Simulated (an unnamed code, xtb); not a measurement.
# Isomers of C3H5NO2S in order of energy

3 gas-phase structures of C3H5NO2S, from a drawn sample of its isomers (lower ones may exist). Each was relaxed with GFN2-xTB; where two conformers were screened, the lower at r2SCAN-D4/def2-SVP is listed:

A. `NC(=O)[C@H](S)C=O`, a singlet
B. `O=[S@@]1CC=NCO1`, a singlet
C. `N#CCCO[SH]=O`, a singlet

Make a reasoned guess at their ranking by r2SCAN-D4/def2-SVP single-point energy.

Calculated order at r2SCAN-D4/def2-SVP: A (0.0), B (62.6), C (71.2) kcal/mol.

Energies above the lowest of each column, in kcal/mol; the last columns are at PBE0-D3(BJ)/def2-SVP geometries:

```json
{"structure": "A", "GFN2-xTB": "3.2", "HF/STO-3G": "0.0", "r2SCAN-D4/def2-SVP": "0.0", "PBE0-D3(BJ)/def2-SVP": "0.0", "CCSD(T)/def2-SVP + ΔMP2/def2-TZVPP": "0.0"}
{"structure": "B", "GFN2-xTB": "0.0", "HF/STO-3G": "100.5", "r2SCAN-D4/def2-SVP": "62.6", "PBE0-D3(BJ)/def2-SVP": "62.7", "CCSD(T)/def2-SVP + ΔMP2/def2-TZVPP": "40.4"}
{"structure": "C", "GFN2-xTB": "25.7", "HF/STO-3G": "102.5", "r2SCAN-D4/def2-SVP": "71.2", "PBE0-D3(BJ)/def2-SVP": "70.8", "CCSD(T)/def2-SVP + ΔMP2/def2-TZVPP": "41.0"}
```

CCSD(T)/def2-SVP + ΔMP2/def2-TZVPP puts A lowest; GFN2-xTB picks B. Flexible structures stand in one conformer each, not always the lowest. The ΔMP2 step shifts differences by up to 27.5 kcal/mol, which makes them less sure. ΔMP2 is the change of the MP2 energy from the smaller to the larger basis.

Programs: unnamed code, xtb 6.7.1.

Wall times with 12 atoms in the input: unnamed code (15 runs), 0.26 to 46 s each. They ran on 2 threads of Arm Neoverse V1. The hosts were shared with other jobs. The unnamed code was a development build.
